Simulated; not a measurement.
One change: `C[CH](C)[GaH2]` becomes `CC(C)CF`.

PBE0-D4/def2-TZVP geometries, multiplicity 1. Each molecule was computed in one conformer, which needn't be the lowest.

Scalar relativity is left out up to krypton.

| property | `C[CH](C)[GaH2]` |
| --- | --- |
| HOMO–LUMO gap (ωB97M-V/def2-TZVPP) / eV | 9.55 |
| LUMO energy (ωB97M-V/def2-TZVPP) / eV | 0.20 |
| LUMO energy (PBE0/def2-TZVPP) / eV | -1.45 |
| LUMO energy (B3LYP/def2-TZVPP) / eV | -1.74 |
| size of the dipole moment (ωB97M-V/def2-TZVPP) / D | 0.72 |
| HOMO energy (PBE/def2-TZVPP) / eV | -6.02 |

**Question.** Give the same properties after the change, and the shifts. (An estimate is asked.)

**Answer.** Computed: 
| property | `CC(C)CF` | shift |
| --- | --- | --- |
| HOMO–LUMO gap (ωB97M-V/def2-TZVPP) / eV | 13.96 | 4.41 |
| LUMO energy (ωB97M-V/def2-TZVPP) / eV | 2.53 | 2.33 |
| LUMO energy (PBE0/def2-TZVPP) / eV | 1.10 | 2.55 |
| LUMO energy (B3LYP/def2-TZVPP) / eV | 0.76 | 2.50 |
| size of the dipole moment (ωB97M-V/def2-TZVPP) / D | 1.76 | 1.04 |
| HOMO energy (PBE/def2-TZVPP) / eV | -7.48 | -1.46 |

With PBE0 the HOMO falls by 1.87 eV and the LUMO rises by 2.55 eV, so the gap widens by about 4.42 eV. PBE moves the HOMO by -1.46 eV and ωB97M-V by -2.07 eV. The zero-point energy changes by 50.9 kJ/mol with +3 modes. Dipoles are sizes alone; their direction can turn.

B3LYP here is the variant with VWN-RPA as its local correlation; programs differ in this.

Positive LUMOs are unbound, so they and the gaps depend on the basis.

Wall times of runs on species here (13 to 14 atoms): PBE0-D4/def2-TZVPP single point (2 runs), 3 to 3.1 s each; B97M-V/def2-TZVPP single point (2 runs), 9 to 11 s each; wB97M-V/def2-TZVPP single point (2 runs), 12 to 13 s each; PBE0-D4/def2-TZVP relaxation (2 runs), 19 s to 1.8 min each; PBE0-D4/def2-TZVP vibrational analysis (2 runs), 2.5 to 3.3 min each. They ran on 4 threads of Arm Neoverse V1 or Arm Neoverse V2. The hosts were shared, so the times are rough. The program was a development build.
